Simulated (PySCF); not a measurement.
A mixed set of molecules. Computed with TDDFT CAM-B3LYP/def2-SVPD, vertical, gas phase, core orbitals frozen in the response (PySCF 2.14.0, density-fitted response routines). Geometries: PBE0-D3(BJ)/def2-SVP; one conformer of each isolated species. Triplets are in the Tamm–Dancoff approximation. Atoms past krypton carry core potentials; spin–orbit coupling is left out.

Task: Rank by computed lowest singlet excitation energy, lowest first.
A. `CCC1=CCC2=CC=CC=C12`
B. `C[C@@H]1OC(=O)[C@@H](C)OC1=O`
C. `COC(=O)C(=O)OC1CC1`
D. `[SiH3][CH2][GeH]1[CH2]C=C[CH2]1`
E. `C[S]1CC[S](C)->[Zr]<-1([F])([F])([F])[F]`

Result: C (4.45 eV), A (5.00 eV), B (5.61 eV), E (6.20 eV), D (6.69 eV).

```tsv
SMILES	S1 (eV)	HOMO (eV)	T1 (eV)	gap (eV)	first f ≥ 0.01 (nm)	LUMO (eV)	S1 mainly
COC(=O)C(=O)OC1CC1	4.45	-9.51	3.94	8.91	201	-0.60	H→L (79%)
CCC1=CCc2ccccc21	5.00	-7.37	3.32	7.77	243	0.41	H→L+1 (61%)
C[C@@H]1OC(=O)[C@@H](C)OC1=O	5.61	-9.84	5.09	10.14	170	0.29	H→L (36%)
C[S]1CC[S](C)->[Zr]<-1([F])([F])([F])[F]	6.20	-9.25	5.77	9.48	200	0.23	H-1→L (55%)
[SiH3][CH2][GeH]1[CH2]C=C[CH2]1	6.69	-8.36	4.29	9.47	176	1.11	H→L (44%)
```

H and L stand for HOMO and LUMO.

- `COC(=O)C(=O)OC1CC1`: Löwdin shares by element: HOMO oxygen 68% or more, carbon 6% or more (atoms not listed hold the other 26%); LUMO carbon 43% or more, oxygen 37% or more (atoms not listed hold the other 21%).
- `CCC1=CCc2ccccc21`: Löwdin shares by element: HOMO carbon 62% or more (atoms not listed hold the other 38%); LUMO carbon 56% or more (atoms not listed hold the other 44%).
- `C[C@@H]1OC(=O)[C@@H](C)OC1=O`: Löwdin shares by element: HOMO oxygen 68% (atoms not listed hold the other 32%); LUMO carbon 28% or more, oxygen 14% or more, hydrogen 10% or more (atoms not listed hold the other 48%).
- `C[S]1CC[S](C)->[Zr]<-1([F])([F])([F])[F]`: for S1 the Löwdin share of zirconium is at most 6% in HOMO-1 and 47% in LUMO.
- `[SiH3][CH2][GeH]1[CH2]C=C[CH2]1`: Löwdin shares by element: HOMO carbon 82% or more (atoms not listed hold the other 18%); LUMO silicon 23%, germanium 17%, carbon 8% or more, hydrogen 7% or more (atoms not listed hold the other 44%).

Cost: 5 timed runs behind this (TDDFT CAM-B3LYP/def2-SVPD; inputs of 18 to 23 atoms) needed 1.7 to 8.7 min of wall time each (median 4.9 min), on 1 to 2 threads of various AMD EPYC, Arm Neoverse and Intel Xeon processors. The hosts were shared with other jobs.
